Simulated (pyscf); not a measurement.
## H₃C–SbH–CH₃, singlet

Gas-phase minimum from PySCF at ωB97X-D3(BJ)/def2-SVP, one conformer. 

```xyz
10

C      0.5649    -0.4626    -0.5742
Sb    -1.5194    -0.5039    -0.0044
C     -1.1626     0.1090     2.0370
H      0.8830     0.5829    -0.7015
H      1.1895    -0.9396     0.1942
H      0.7030    -0.9874    -1.5309
H     -1.5041    -2.1752     0.3714
H     -2.0608    -0.0716     2.6457
H     -0.9400     1.1863     2.0561
H     -0.3156    -0.4429     2.4683
```

Bonded distances (Å): C1–Sb2 2.161, C1–H4 1.100, C1–H5 1.099, C1–H6 1.100, Sb2–C3 2.161, Sb2–H7 1.713, C3–H8 1.100, C3–H9 1.100, C3–H10 1.099. Angles (°): Sb2–C1–H4 109.1, Sb2–C1–H5 110.8, Sb2–C1–H6 110.0, H4–C1–H5 109.2, H4–C1–H6 108.4, H5–C1–H6 109.2, C1–Sb2–C3 94.8, C1–Sb2–H7 93.9, C3–Sb2–H7 93.9, Sb2–C3–H8 110.0, Sb2–C3–H9 109.1, Sb2–C3–H10 110.8, H8–C3–H9 108.4, H8–C3–H10 109.2 (the first ones only).

Properties at ωB97X-D3(BJ)/def2-SVP:

```json
{
  "harmonic_wavenumbers_unscaled": "124, 124, 183, 537, 541, 579, 587, 731, 843, 850, 860, 1245, 1258, 1445, 1447, 1454, 1456, 1982, 3078, 3079, 3190, 3190, 3199, 3199 cm⁻¹",
  "zero_point_energy": "50.3 kcal/mol",
  "rotational_symmetry_number": "1",
  "Entropy of this conformer at 298 K and 1 atm, rigid rotor and harmonic oscillator, modes under 100 cm⁻¹ raised to 100": "324.1 J/(mol K)",
  "dipole_moment": "0.69 D"
}
```

Single-point totals, which compare only within one level (frozen core for MP2 and CC):

| level | total energy (hartree) |
|---|---|
| ωB97X-D3(BJ)/def2-TZVP | -320.83329 |
| PBE/def2-TZVP | -320.56895 |
| r²SCAN/def2-TZVP | -320.73567 |
| B3LYP-D3(BJ)/def2-TZVP | -320.80053 |
| PBE0-D3(BJ)/def2-TZVP | -320.60435 |
| M06-2X/def2-TZVP | -320.55980 |
| ωB97M-D3(BJ)/def2-TZVP | -320.76413 |
| HF/def2-TZVPP | -319.08662 |
| MP2/def2-TZVPP | -319.81051 |
| CCSD/def2-TZVPP | -319.83661 |
| CCSD(T)/def2-TZVPP | -319.86243 |

Soft torsions are taken as harmonic, which can shift the entropy by several J/(mol K). The CCSD(T) − MP2 part came from the unnamed code, without density fitting, on the same reference. The frozen core leaves the outer d or s,p core shells of the metals and heavy elements correlated in the MP2 and CC values, and def2-TZVPP describes them poorly, so these totals are far from the basis limit. Elements past Kr carry the def2 core potentials, without spin-orbit coupling.
